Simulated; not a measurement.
Species: I XXIII. Configuration: [Ar] 3d10 4s2 4p1. Calculated with a radial shooting solver on a logarithmic mesh with Libxc functionals: scalar-relativistic Kohn-Sham, AM05, spin-unpolarised, spherical densities, finite nucleus; Fermi nuclear charge, rms radius 4.75 fm.

Unscreened Slater integrals over Kohn-Sham orbitals (eV).

| integral | value |
|---|---|
| F0(4p,4p) | 36.202 |
| F2(4p,4p) | 19.034 |
| F0(4p,4s) | 36.689 |
| G1(4p,4s) | 24.980 |
| F0(4p,3d) | 45.995 |
| F2(4p,3d) | 12.860 |
| G1(4p,3d) | 4.2510 |
| G3(4p,3d) | 4.2466 |
| F0(4p,3p) | 45.354 |
| F2(4p,3p) | 13.644 |
| G0(4p,3p) | 3.6733 |
| G2(4p,3p) | 4.4489 |
| F0(4s,4s) | 37.214 |
| F0(4s,3d) | 46.839 |
| G2(4s,3d) | 4.3560 |
| F0(4s,3p) | 46.190 |
| G1(4s,3p) | 4.5090 |
| F0(3d,3d) | 87.596 |
| F2(3d,3d) | 44.196 |
| F4(3d,3d) | 28.325 |
| F0(3d,3p) | 82.632 |
| F2(3d,3p) | 39.938 |
| G1(3d,3p) | 44.883 |
| G3(3d,3p) | 29.199 |
| F0(3p,3p) | 79.660 |
| F2(3p,3p) | 40.142 |

Derived for the open shells (J is the average intra-shell exchange parameter used in DFT+U). 4p: J = F2/5 = 3.807 eV.

Cost: the run behind this took 0.08 s on one thread (processor not recorded).
